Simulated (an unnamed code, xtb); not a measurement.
One start relaxed at several levels (xtb for GFN2-xTB, else the unnamed code in def2-TZVP; the unnamed code runs restricted): [Zn(NH3)4]2+, reference geometry (rough xTB geometry).

```xyz
17

Zn    -0.0010    -0.0062    -0.0123
N      1.2723    -0.6017     1.4907
H      1.8880     0.1426     1.8279
H      1.9011    -1.3627     1.2236
H      0.7894    -0.9414     2.3265
N     -1.1060    -1.6197    -0.6527
H     -1.1518    -1.7160    -1.6702
H     -2.0828    -1.5924    -0.3484
H     -0.7533    -2.5204    -0.3188
N     -1.2698     1.4396     0.7209
H     -0.7841     2.2495     1.1155
H     -1.8803     1.1088     1.4723
H     -1.9024     1.8288     0.0175
N      1.1032     0.7799    -1.5657
H      2.0907     0.9178    -1.3358
H      0.7767     1.6959    -1.8840
H      1.1099     0.1975    -2.4070
```
Charge +2, spin multiplicity 1.

Bonds are judged by distance (1.2 times the sum of covalent radii, 1.32 for bridging hydrogen, 1.5 where pieces are held stiffly; atoms across a flat four-ring of two O, N, S or halogen bridges, and doubly bridged s-block atoms, are not joined).

```
level     first stationary point  lowering from it (kcal/mol)          final structure  point group  N–Zn bonds (Å)   N–H bonds (Å)  lowest mode (cm⁻¹)  rough cost (core-s, shared machine)
--------  ----------------------  ---------------------------  -----------------------  -----------  --------------  --------------  ------------------  -----------------------------------
GFN2-xTB                 minimum                          0.0  same bonds, tetrahedral           Td           2.056           1.023                  24                                    -
PBE                      minimum                          0.0  same bonds, tetrahedral           Td           2.089           1.028                  40                                  500
PBE0                     minimum                          0.0  same bonds, tetrahedral           Td           2.074  1.019 to 1.020                  47                                 1000
```
